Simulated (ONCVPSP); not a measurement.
Pseudopotential generation for neptunium: ONCV, LDA (Perdew-Wang 92), scalar-relativistic.

```json
{
 "Element": "Np (Z = 93)",
 "Generator": "ONCVPSP 4.0.1",
 "Type": "optimised norm-conserving Vanderbilt (ONCV)",
 "Functional": "LDA (Perdew-Wang 92)",
 "Relativity": "scalar-relativistic",
 "Frozen core": "[Rn]",
 "Valence charge": "7",
 "Reference configuration": "5f4 6d1 7s2",
 "Partial waves": "7s: rc 3.55 bohr, ncon 3, nbas 8, qcut 1.9 1/bohr, 3 projectors, debl 0.35 Ha; p scattering state at 0.23 Ha: rc 3.85 bohr, ncon 3, nbas 7, qcut 1.7 1/bohr, 1 projector; 6d: rc 2.80 bohr, ncon 4, nbas 9, qcut 2.9 1/bohr, 2 projectors, debl 1.9 Ha; 5f: rc 1.50 bohr, ncon 4, nbas 9, qcut 9.8 1/bohr, 2 projectors, debl 2.4 Ha",
 "Local potential": "polynomial inside 1.35 bohr (lpopt 5, dvloc0 0 Ha)",
 "Core correction": "none"
}
```

In the p channel the program set the typed energies aside and used 0.050 Ha.

Poles of the logarithmic derivatives, all-electron (AE) and pseudo (PS). s: poles at 0.4, 3.0 (AE) and 0.4, 2.8 (PS) Ha. p: poles at -0.9, 0.8, 3.1 (AE) and 0.8, 2.8 (PS) Ha. d: poles at 0.6, 4.0 (AE) and 0.6, 3.9 (PS) Ha. f: poles at 1.1 (AE) and 1.1 (PS) Ha. Test radii: s 3.61, p 3.90, d 2.84, f 1.53 bohr.

* Cutoffs needed: 42 Ha and 48 Ha (the cutoffs (Ha) at which the residual kinetic energy of the hardest occupied pseudo-wave falls to 1 and 0.1 mHa per electron)
* Ghost test: ghosts flagged at negative energy: s at -198.4 eV, p at -153.2 eV (a further GHOST(-) flag falls on a real empty level of the atom); GHOST(+) flagged for s at 5.0 eV, d at 132.7 eV; a true bound ghost makes a file unfit for plane-wave use
* Configuration tests: 1 of 4 tests not solved or not reliable

Time and hardware: the ONCVPSP run behind this took 7.1 s of wall time on one thread (processor not recorded).
